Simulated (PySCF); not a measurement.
PySCF input:

```python
from pyscf import gto, scf, dft

mol = gto.M(
    atom='''
    C    -2.49437676   -0.24390811    0.17900129
    O    -1.16905712   -0.76383967    0.15498647
    C    -0.22142770    0.12463961    0.55857328
    C     0.93862166    0.22933050   -0.07012125
    F     1.28787435   -0.44275223   -1.15160561
    F     1.92733822    1.00945967    0.34749732
    H    -3.15491799   -1.06498085   -0.08923785
    H    -2.60817349    0.57156422   -0.54088329
    H    -2.75300853    0.11898042    1.17951913
    H    -0.40525946    0.72441451    1.44296500
    ''',
    basis='def2-tzvpd',
    charge=0,
    spin=0,
    verbose=4,
)

mf = scf.RHF(mol).density_fit(auxbasis='def2-universal-jkfit')
mf.conv_tol = 1e-9
mf.max_cycle = 100
mf.max_memory = 1500
mf.kernel()
if not mf.converged:
    mf = mf.newton()
    mf.kernel(mf.make_rdm1())
mf.analyze()
```

### Question
What final total energy does it print?

### Answer
-389.77869 Eh (HF/def2-TZVPD).
